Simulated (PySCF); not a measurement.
CaCl₂ (SMILES [Cl][Ca][Cl]), singlet, geometry from GFN2-xTB (such geometries of metal compounds can be far from the true shape).

Here is a job for PySCF.
```python
from pyscf import gto, scf, dft

mol = gto.Mole()
mol.atom = '''
    Ca    0.20833325   -0.77248415   -0.00231624
    Cl    1.27221329    0.83465715   -1.36523888
    Cl   -1.51731124    0.07414773    1.36796387
'''
mol.basis = '3-21g'
mol.verbose = 4
mol.build()

mf = dft.RKS(mol)
mf.xc = 'b3lyp'
mf.disp = 'd3zero'
mf.kernel()
```

Question: What total energy does B3LYP-D3ZERO/3-21G in PySCF give?

Answer: -1590.3371 Eh

Question: Estimate the HOMO-LUMO gap that B3LYP-D3ZERO/3-21G returns for this input.

Answer: 4.24 eV
